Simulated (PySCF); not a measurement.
Isomers of C6H3Cl2F, one GFN2-xTB conformer each. Single-point energies are computed at PBE0/pcSseg-1 (PySCF, gas phase, no added dispersion term), electronic only.

```json
{"SMILES": "F[C@@]12C=C[C@@]3(Cl)[C@@H]1[C@]32Cl", "GFN2-xTB relative energy (kJ/mol)": "0.0"}
{"SMILES": "C#C/C=C/C(Cl)=C(/F)Cl", "GFN2-xTB relative energy (kJ/mol)": "38.8"}
```

Conformers: `[CH:1]#[C:2]/[CH:3]=[CH:4]/[C:5]([Cl:6])=[C:7](/[F:8])[Cl:9]` with C3–C4–C5–Cl6 0°.

**Question.** What does PBE0/pcSseg-1 give for the same structures?

**Answer.** 
```tsv
SMILES	PBE0/pcSseg-1 E (Eh)	PBE0/pcSseg-1 (kJ/mol)	GFN2-xTB (kJ/mol)	point group
C#C/C=C/C(Cl)=C(/F)Cl	-1249.81734	0.0	38.8	Cs
F[C@@]12C=C[C@@]3(Cl)[C@@H]1[C@]32Cl	-1249.81597	3.6	0.0	C1
```

GFN2-xTB puts F[C@@]12C=C[C@@]3(Cl)[C@@H]1[C@]32Cl lowest instead. As drawn, the lower has a C≡C bond, which the higher lacks; the higher has a three-membered ring, which the lower lacks. Neighbours about 10 kJ/mol apart or less (C#C/C=C/C(Cl)=C(/F)Cl and F[C@@]12C=C[C@@]3(Cl)[C@@H]1[C@]32Cl) can change places with a better method, another conformer or zero-point energy.

**Question.** Which frontier levels, dipoles and rotational constants go with these structures?

**Answer.** 
| SMILES | HOMO (eV, PBE0/pcSseg-1) | LUMO (eV) | dipole (D) | A, B, C (MHz) |
| --- | --- | --- | --- | --- |
| C#C/C=C/C(Cl)=C(/F)Cl | -6.82 | -2.09 | 1.43 | 1605, 682.3, 478.7 |
| F[C@@]12C=C[C@@]3(Cl)[C@@H]1[C@]32Cl | -7.42 | -0.78 | 1.46 | 1606, 1157, 769.6 |

**Question.** As an exercise, what shares would exp(−E/RT) give at 1000 K from these electronic energies alone (no entropy, no degeneracies)?

**Answer.** RT = 8.314 kJ/mol: C#C/C=C/C(Cl)=C(/F)Cl 60.7 %, F[C@@]12C=C[C@@]3(Cl)[C@@H]1[C@]32Cl 39.3 %.

Timing: of two timed runs behind this (PBE0/pcSseg-1 NMR shielding; inputs of 12 atoms), the shorter needed 24 s of wall time and the longer 49 s, on one thread of Arm Neoverse V1 (where recorded). Some hosts were shared, so the times are rough.
